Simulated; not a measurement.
`C=C(S)[SiH2]Cl` + `NC([SiH3])S` → `NC(S)[SiH2]Cl` + `C=C([SiH3])S`  (redistribution)

Computed with an electronic-structure code on PBE0-D4/def2-TZVP structures; ΔE is electronic, products minus reactants. CCSD(T)/CBS is the MP2 limit (def2-TZVPP, def2-QZVPP) plus CCSD(T) − MP2 in def2-TZVPP, frozen cores. DFT in def2-TZVPP. One conformer a species, not always the lowest.

```tsv
level	ΔE (kJ/mol)
PBE0-D4	1.0
HF/def2-QZVPP	3.7
```

Question: What does CCSD(T)/CBS give? (An estimate is asked.)

Answer: Computed: +2.0 kJ/mol. The listed levels differ from it by -1.0, 1.7 kJ/mol.

Largest T1 diagnostic among the species: 0.012.

CCSD(T)/CBS has its own doubt, a few kJ/mol and more with outer-core shells, so smaller differences from it don't rank the levels.

Wall-clock times of runs on species here: PBE0-D4/def2-TZVP vibrational analysis (2 runs), 2.9 to 3.3 min each. They ran on 2 to 4 threads of Arm Neoverse V1 or Arm Neoverse V2. Shared hosts; development build.
